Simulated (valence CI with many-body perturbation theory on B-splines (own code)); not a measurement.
The numbers below are computed, except where a source is named.
# Ac XXV: magnetic and hyperfine properties of the levels

Method: relativistic CI+MBPT: five valence electrons over a frozen Dirac-Fock core [Kr] 4d10 4f14, radial functions for each j: 9 s, 9 p, 8 d, 6 f, 3 g, 1 h, with the one-electron correlation potential Σ1, the two-electron term Σ2, the three-electron term Σ3, Breit, model QED; selected CI, second order for the rest (own B-spline code, finite nucleus).

No measured spectrum was set against this ion. As an estimate, levels hold to about 250 cm⁻¹ or 0.2 % of their energy and the worst to 1 %, as in measured heavy ions of charge 2 to 7; those with d or f electrons hold less well. The list stops below the first excitations out of the core.

A/g_I is the dipole constant over the nuclear g factor μ/I (μ in nuclear magnetons, uniformly magnetised nucleus), B/Q the quadrupole constant per barn. Both hold the static response of the core; the bare values leave it out. Large factors of s and p1/2 electrons are usually good to 5 to 10 %; those of open d and f shells near neutrality can be off by tens of per cent, and small factors of p3/2, d and f electrons come from cancelling terms and can be off by a factor of two or in sign, in half-filled shells by more. B is blank for J = 1/2, where it vanishes, and for nearly pure S terms. Energies count from the lowest level.

Levels are named by their leading jj configuration (3d3/2^4 stands for four electrons in 3d with j = 3/2), which in mixed levels can hold well under half, so a name can repeat and another be missing.

```
                     Level  E (cm⁻¹)      g  A/g_I (MHz)  A/g_I bare  B/Q (MHz/b)  B/Q bare
(5s^2 5p1/2^2 5p3/2) J=3/2         0  1.367        23100       20800        48700     45800
(5s^2 5p1/2 5p3/2^2) J=3/2    404820  1.458       -33500      -33500         7040      6670
(5s^2 5p1/2 5p3/2^2) J=5/2    429630  1.198        81900       77600         -123     -97.1
(5s^2 5p1/2 5p3/2^2) J=1/2    461150  0.663       313000      300000                       
(5s^2 5p1/2^2 5d3/2) J=3/2    757120  0.794         8400        7980         6270      5300
(5s^2 5p1/2^2 5d5/2) J=5/2    845480  1.315        71100       67500         -532     -1120
      (5s^2 5p3/2^3) J=3/2    870930  1.306        24600       22600       -56000    -52900
(5s 5p1/2^2 5p3/2^2) J=5/2    907240  1.374       140000      133000        22900     21500
(5s 5p1/2^2 5p3/2^2) J=1/2    956720  2.112       918000      879000                       
(5s 5p1/2^2 5p3/2^2) J=3/2    964830  1.175      -145000     -140000       -12500    -11900
```

**Question.** Take the isotope of mass number 227, with I = 3/2, μ = 1.1 μN and Q = 1.74 b. What is the hyperfine structure of (5s^2 5p1/2^2 5d5/2) J=5/2?

**Answer.** From the table A = 52100 MHz, B = -926 MHz. Shifts from the centre of gravity in MHz: F = 1: -274000, F = 2: -169000, F = 3: -12500, F = 4: 195000.

Cost: the calculation behind this needed 1.9 min (wall time) on one thread of Arm Neoverse V2. The host was shared with other jobs.
